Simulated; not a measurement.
Results of a calculation; reference values are marked as such.
All-electron atom: Fl I in [Rn] 5f14 6d10 7s1 7p2 7d1 (a chosen configuration; the ground configuration is not known). Level of theory: Dirac Kohn-Sham, AM05, spin-unpolarised, spherical densities, point nucleus; open shells fill j = l - 1/2 first (a radial shooting solver on a logarithmic mesh with Libxc functionals).

Normalised radial functions P(r) = r R(r) (large component), r in bohr:

```
   r/bohr * 6p3/2, o 6d5/2 (the largest magnitude, 1.11, reaches the edge; | marks zero, & curves that meet)
0.0004402                             &
 0.000631                             &
0.0008972                             &
 0.001286                             &
 0.001829                             &
 0.002621                             &
 0.003727                             o*
 0.005342                             o*
 0.007656                             o *
  0.01089                             o   *
   0.0156                             |o   *
  0.02219                             |o    *
   0.0318                             |  o *
  0.04522                             |*   o
  0.06481                        *    |     o
   0.0929                     *       |   o
   0.1321                           o *
   0.1893                     o       |         *
   0.2692                          o  |   *
   0.3859                *            |       o
   0.5487                     *       |        o
   0.7865                       o     |                *
    1.127         o                   |                          *
    1.603         o                   |               *
    2.297                 o           |   *
    3.267                         o   |*
    4.682                            o*
    6.658                             &
    9.543                             &
    13.68                             &
    19.45                             &
    27.88                             &
```

6p3/2: eigenvalue -70.890 eV, 4 radial nodes at r = 0.0475, 0.132, 0.292, 0.622 bohr, <r> = 1.17 bohr, 90 % of the charge inside 1.66 bohr. 6d5/2: eigenvalue -19.126 eV, 3 radial nodes at r = 0.119, 0.299, 0.697 bohr, <r> = 1.59 bohr, 90 % of the charge inside 2.37 bohr.

Time and hardware: the run behind this needed 0.41 s on one thread (processor not recorded).
